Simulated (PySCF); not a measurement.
BeCl2, charge -1, doublet, geometry from GFN2-xTB (such geometries of metal compounds can be far from the true shape) (a state made from the parent by changing its charge; the spin is typed, not shown lowest); M062X/def2-SVP, TDA (PySCF).

Starting point, a job that works:

Input for PySCF:
```python
from pyscf import gto, scf, dft, tdscf

mol = gto.M(
    atom='''
Be    0.628529   -0.526289    0.534180
Cl    1.134017    0.352389   -1.197977
Cl   -1.281906   -0.228557    1.072288
''',
    basis='def2-svp',
    charge=-1,
    spin=1,
    verbose=4,
)

mf = dft.UKS(mol)
mf.xc = 'm062x'
mf.kernel()
td = mf.TDA()
td.nstates = 5
td.kernel()
td.analyze()
```

It converges to -934.95944 Eh.

Edit:
```diff
 td = mf.TDA()
-td.nstates = 5
+td.nstate = 5
 td.kernel()
```

Problem. What happens when this is run?

Solution. td.nstate is no attribute, so the default of three states ran. The run ends without an error and gives excitation energies of 2.34, 4.76, 4.81 eV, where the correct input gives 2.34, 4.76, 4.81, 5.00, 5.06 eV.

Edit:
```diff
 td.nstates = 5
+td.analyze()
 td.kernel()
-td.analyze()
```

Problem. Predict the outcome of the edited job.

Solution. td.analyze() was called ahead of td.kernel(). The run stops with an error: `TypeError: unsupported operand type(s) for *: 'NoneType' and 'float'`.

Edit:
```diff
 ''',
-    basis='def2-svp',
+    basis='sto-3g',
     charge=-1,
```

Problem. What happens when this is run?

Solution. A minimal basis was used for excited states. The run ends without an error and gives excitation energies of 2.56, 7.01, 7.08, 7.26, 7.38 eV, where the correct input gives 2.34, 4.76, 4.81, 5.00, 5.06 eV.
